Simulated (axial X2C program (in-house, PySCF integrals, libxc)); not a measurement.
## Worked dissociation energy of TsN: PBE0, spin-free

Calculated with an axial X2C code built on PySCF integrals. Spin-free means the one-electron spin-free X2C Hamiltonian. Basis: Ts dyall-cv3z [14s16p11d8f1g], N dyall-av3z [7s7p3d2f] (cores contracted in-house); Gaussian nuclei, density fitting, unrestricted open shells. Masses: Ts 294 u (mass number), N 14.003 u.

Molecular state: M_S = 1, Λ = 0 (beyond evenly filled blocks: π+α, π-α).

| Property | Result |
| --- | --- |
| E(Ts) (2M_S = 1, M_L = 0) | -53050.639593 hartree |
| E(N) (2M_S = 3, M_L = 0) | -54.576345 hartree |
| E(TsN) at Re | -53105.275544 hartree |
| ωe | 541.3 cm⁻¹ |
| ωexe | 3.35 cm⁻¹ |

(1) Work out De and D0.

The state is a single determinant with fixed occupations, the lowest that a limited PBE0 search found. Dissociation energies refer to the lowest single-determinant-based atoms at the same level and basis. The determinant is spin-polarised beyond a pure state at some levels (its spin-free form has ⟨S²⟩ too high), which makes Re and μ there less reliable. Spin–orbit coupling changes these values markedly for this molecule (Re by over 0.02 Å or De by over 0.25 eV), so the spin-free numbers are a model. Spin-free De lacks the spin–orbit lowering of the heavy p-block atom, a tenth of an eV or more for 4p and 5p, up to an eV for 6p and one to two eV for 7p atoms, less what an open-shell molecule gains itself.

Each atomic determinant is the lowest at this level and need not be a pure term. Totals compare only within one Hamiltonian and basis.

Answers

(1) De = -53050.639593 + (-54.576345) − (-53105.275544) = 0.05961 hartree = 1.622 eV. The zero-point energy is ωe/2 − ωexe/4 = 270 cm⁻¹ = 0.033 eV, so D0 = 1.589 eV.

Cost: the calculation behind this (2 atoms in its input) took 17 s of wall time on one thread of Arm Neoverse N1. The host was shared, so the time is rough.
